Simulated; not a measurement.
Molecule: trihydroxy(methoxy)silane, CH₆O₄Si, net charge 0, singlet state. SMILES: [Si](O)(O)(OC)O
Structure (B3LYP-D3(BJ)/def2-TZVP minimum search):
```xyz
12

C      2.1679     0.1378    -0.7755
O      0.7912     0.4715    -0.9006
Si    -0.3771    -0.0120     0.1235
O     -0.7248    -1.6115     0.0844
O      0.1625     0.3062     1.6341
O     -1.7411     0.7785    -0.3119
H      2.7174     0.6934    -1.5347
H      2.5480     0.4076     0.2121
H      2.3250    -0.9318    -0.9374
H     -1.3147    -1.9128    -0.6111
H     -0.2605    -0.1570     2.3610
H     -1.6453     1.6851    -0.6138
```
Charge 0, spin multiplicity 1.

Property: atomisation energy (electronic, to ground-state atoms), in eV. Cores are frozen in the correlated levels unless marked. Open shells are spin-unrestricted. Spin-orbit coupling is left out. No relativistic terms. The coupled-cluster limit lacks core correlation, which all-electron functionals hold. Basis-set limits of correlation are two-point, X^-3; Hartree-Fock from the larger set.

```json
[
 {"level": "HF/6-31G*", "program": "unnamed code", "atomisation energy (eV)": "34.72"},
 {"level": "HF/aug-cc-pV(T+d)Z", "program": "unnamed code", "atomisation energy (eV)": "36.27"},
 {"level": "HF/aug-cc-pV(Q+d)Z", "program": "unnamed code", "atomisation energy (eV)": "36.38"},
 {"level": "PBE0-D3(BJ)/def2-TZVPD", "program": "unnamed code + dftd3", "atomisation energy (eV)": "50.47"},
 {"level": "PBE0/def2-QZVPP", "program": "unnamed code", "atomisation energy (eV)": "50.48"},
 {"level": "BHLYP-D3(BJ)/def2-TZVPD", "program": "unnamed code + dftd3", "atomisation energy (eV)": "48.92"},
 {"level": "LC-wPBE-D4/def2-TZVPD", "program": "unnamed code + dftd4", "atomisation energy (eV)": "50.99"}
]
```

**Question.** Estimate the value at CCSD(T)/CBS(cc-pV(T+d)Z,cc-pV(Q+d)Z) as computed with an electronic-structure code.

**Answer.** 51.43 eV, so LC-wPBE-D4/def2-TZVPD differs from it by -0.44 eV.
